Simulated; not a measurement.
Relaxation path of C2H8OSi (drawn as C[SiH](C)O). Method: PBE0/def2-TZVP, restricted as run.

SMILES: C[SiH](C)O
```xyz
12

C      1.5507    -0.2376     0.3055
C     -1.4131    -0.7076    -0.2385
O     -0.3649     1.9803     0.2770
Si     0.0098     0.4795    -0.4676
H      1.3784    -0.4029     1.3889
H      2.3954     0.4683     0.1685
H      1.7930    -1.2040    -0.1822
H     -1.5861    -0.8730     0.8447
H     -1.1700    -1.6739    -0.7261
H     -2.3279    -0.2807    -0.6985
H     -0.5053     1.7601     1.2323
H      0.2398     0.6914    -1.9040
```
Charge 0, spin multiplicity 1.

Energy above the end point at the optimiser's evaluations (trial steps that it rejected included):

```
evaluation | kcal/mol
        1 | ############################## 3.80
        2 | ########## 1.22
        3 | ### 0.36
        4 | ## 0.26
        5 |  0.02
        6 |  0.06
        7 |  0.00
        8 |  0.00
```

Distances along the way (Å):

| evaluation | O3–Si4 | O3–H11 | C2–H10 |
|---|---|---|---|
| 1 | 1.72 | 0.99 | 1.11 |
| 2 | 1.70 | 0.97 | 1.10 |
| 3 | 1.67 | 0.96 | 1.09 |
| 5 | 1.66 | 0.96 | 1.09 |
| 6 | 1.66 | 0.96 | 1.09 |
| 8 | 1.66 | 0.96 | 1.09 |

Outcome: the intended bonds are there; minimum (Cs).
